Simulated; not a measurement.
`[CH3][AlH][C](=O)S` → Al• + 2 C• + 5 H• + O• + S•  (atomization)

Computed with an electronic-structure code on PBE0-D4/def2-TZVP structures; ΔE is electronic, products minus reactants. CCSD(T)/CBS adds triple-zeta CCSD(T) − MP2 to the extrapolated MP2 energy (def2 sets, frozen cores). This one scheme is used for every species, atoms too. DFT in def2-TZVPP. No spin–orbit coupling; open shells (•) take unrestricted orbitals. Spin–orbit coupling would lower the free atoms: a little for Al, C, O, S. Each species was taken in one conformer, which may not be the lowest.

```csv
level,ΔE (eV)
PBE0-D4,36.94
ωB97X-V,36.99
ωB97M-V,37.05
PBE0,36.76
HF/def2-TZVPP,25.90
SCS-MP2/def2-TZVPP,36.27
CCSD/def2-TZVPP,35.07
SCS-MP2/def2-QZVPP,36.97
```

(1) What does CCSD(T)/CBS give? (An estimate is asked.)

Largest T1 diagnostic among the species: 0.018.

Results:

(1) The calculation gave: +36.87 eV. The listed levels differ from it by 0.07, 0.12, 0.18, -0.11, -10.97, -0.60, -1.80, 0.10 eV.

The D4 term adds +0.36 eV with B3LYP and +0.19 eV with PBE0; it sums over pairs of atoms, weighted by their polarisabilities, and B3LYP, whose exchange is more repulsive, gets the larger term. From PBE to PBE0 (25 % exact exchange), in def2-TZVPP and without D4, ΔE moves by −0.95 eV: exact exchange takes away binding that semilocal exchange gives to molecules. In def2-TZVPP, CCSD(T) changes the Hartree–Fock value by +9.91 eV (the triples alone add +0.73 eV) and MP2 changes it by +10.66 eV; breaking electron pairs costs correlation energy, which Hartree–Fock lacks.

B3LYP here is the variant with VWN-RPA as its local correlation; programs differ in this.

For atomizations the MP2-based limit and the directly extrapolated one differ by several kJ/mol either way, and by 10 to 25 for some Ge, Se and Sn compounds, so smaller differences from it don't rank the levels.

Wall-clock times of runs on species here (10 atoms): PBE0-D4/def2-TZVPP single point, 3.1 s; wB97X-V/def2-TZVPP single point, 8 s; wB97M-V/def2-TZVPP single point, 12 s; MP2/def2-QZVPP single point, 21 s; PBE0-D4/def2-TZVP relaxation, 93 s; CCSD(T)/def2-TZVPP single point, 2 min. They ran on 4 threads of Arm Neoverse V1. The hosts were shared with other jobs. The program was a development build.
